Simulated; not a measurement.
The aim was a calculation of H$_{6}$AgN$_{2}$ (SMILES [NH3]->[Ag+]<-[NH3]), charge +1, singlet, geometry from GFN2-xTB (such geometries of metal compounds can be far from the true shape) (core potentials on Ag) with PBE0/def2-SV(P) run with an electronic-structure code.

The input:
Input:
```yaml
crystal:
  periodic: [false, false, false]
  atoms:
    - {symbol: Ag, position_ang: [-0.00000000, -0.00000000, 0.00000000]}
    - {symbol: N, position_ang: [-1.24067725, -0.67082294, 1.77286030]}
    - {symbol: H, position_ang: [-1.65718678, 0.11188149, 2.27566513]}
    - {symbol: H, position_ang: [-0.69325101, -1.19150804, 2.45706103]}
    - {symbol: H, position_ang: [-2.01203145, -1.27912100, 1.50100505]}
    - {symbol: N, position_ang: [1.24067725, 0.67082294, -1.77286030]}
    - {symbol: H, position_ang: [0.99615131, 1.60911881, -2.08706888]}
    - {symbol: H, position_ang: [1.12783478, 0.06007285, -2.58104964]}
    - {symbol: H, position_ang: [2.23848315, 0.68955590, -1.56561269]}
basis:
  gaussian:
    orbitals: def2-SV_P_.json
hamiltonian:
  xc: pbe0
total_charge: 1
scf: {max_iter: 200}
```
The basis file holds def2-SV(P) in the JSON format of the Basis Set Exchange.

Output, abridged:

```
Error: invalid value for `basis.gaussian`: such a run doesn't read scf.max_iter; remove what it names
```

**Question.** What went wrong, and how is it mended?

**Answer.** A plane-wave key was typed in a Gaussian-basis run. The program stops before any SCF cycle: `Error: invalid value for 'basis.gaussian': such a run doesn't read scf.max_iter; remove what it names`. Mend: drop it.
```diff
 total_charge: 1
-scf: {max_iter: 200}
```
The mended run converges to -259.66103 Eh.
